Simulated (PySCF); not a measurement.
What settings do to a single point of [Nd(S2)2]−

The sound run of [Nd(S2)2]− (singlet in the valence; each metal's 4f electrons, 3 of them, lie in its core potential, out of spins and levels) uses PySCF 2.14.0, RKS PBE, Nd lcecp-1-SVP with ECP49, S def2-SVP; non-relativistic Hamiltonian with scalar-relativistic core potentials where named; density fitting; no spin-orbit coupling, grid (50, 194), threshold 1e-8 Eh and 55 cycles, at the relaxed geometry:

```xyz
5

Nd    0.0000    0.0000    0.0000
S     0.7723    0.7723    2.4453
S    -0.7723   -0.7723    2.4453
S     0.7723   -0.7723   -2.4453
S    -0.7723    0.7723   -2.4453
```

There Nd1 has a Mulliken charge of 0.55 e and the dipole about the centre of mass is 0.00 D. Each run below changes one thing and starts from free metal ions and neutral atoms unless it says otherwise; with 55 cycles, smearing, a level shift and second-order steps follow where DIIS fails, and their cycles count. Energy shifts count from the sound run. On f atoms grids over 110 angular points are at least (60, 302).

```tsv
change	outcome	cycles	energy shift (eV)	largest force component (eV/Å)	charge on Nd1 (e)	dipole about the centre of mass (D)
threshold 0.0001	converged	8	0.0003	0.00	0.53	0.00
grid (10, 14)	converged	11	5.71	1.08	0.80	0.00
start from the bare core Hamiltonian, limit 63 cycles	converged	16	0.0000	0.00	0.55	0.00
```

Q: How does the run with this change end: all coordinates × 1.05?

A: outcome converged, cycles 11, energy shift (eV) 0.35, largest force component (eV/Å) 0.83, charge on Nd1 (e) 0.59, dipole about the centre of mass (D) 0.00.

Unsound on purpose, so not properties of the compound: grid (10, 14).

Forces carry noise of the integration grid, about 0.01 to 0.03 eV/Å.

An lcecp potential fixes the number of 4f electrons, so in runs with it no electron can move into or out of that shell.

Time and hardware: 6 timed runs behind this (inputs of 5 atoms) took 3.1 to 20 s of wall time each (median 4.8 s), on 2 threads of Intel Xeon 6975P-C (Granite Rapids). The hosts were shared with other jobs.
